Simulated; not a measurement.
The astatine ion At67+, 18 electrons, occupied as [Ar] (the NIST ground configuration). Method: scalar-relativistic Kohn-Sham, PBE, spin-unpolarised, spherical densities, point nucleus; computed with a radial shooting solver on a logarithmic mesh with Libxc functionals.

Unscreened Slater integrals over Kohn-Sham orbitals (cm^-1).

integral,value
"F0(3p,3p)",1265800
"F2(3p,3p)",630480
"F0(3p,3s)",1262400
"G1(3p,3s)",820100
"F0(3p,2p)",1676800
"F2(3p,2p)",433880
"G0(3p,2p)",175150
"G2(3p,2p)",193870
"F0(3p,2s)",1639500
"G1(3p,2s)",138590
"F0(3s,3s)",1262100
"F0(3s,2p)",1648200
"G1(3s,2p)",174450
"F0(3s,2s)",1624900
"G0(3s,2s)",141820
"F0(2p,2p)",3435000
"F2(2p,2p)",1618800
"F0(2p,2s)",3238400
"G1(2p,2s)",1873800
"F0(2s,2s)",3118200

Timing: the run behind this took 0.07 s on one thread (processor not recorded).
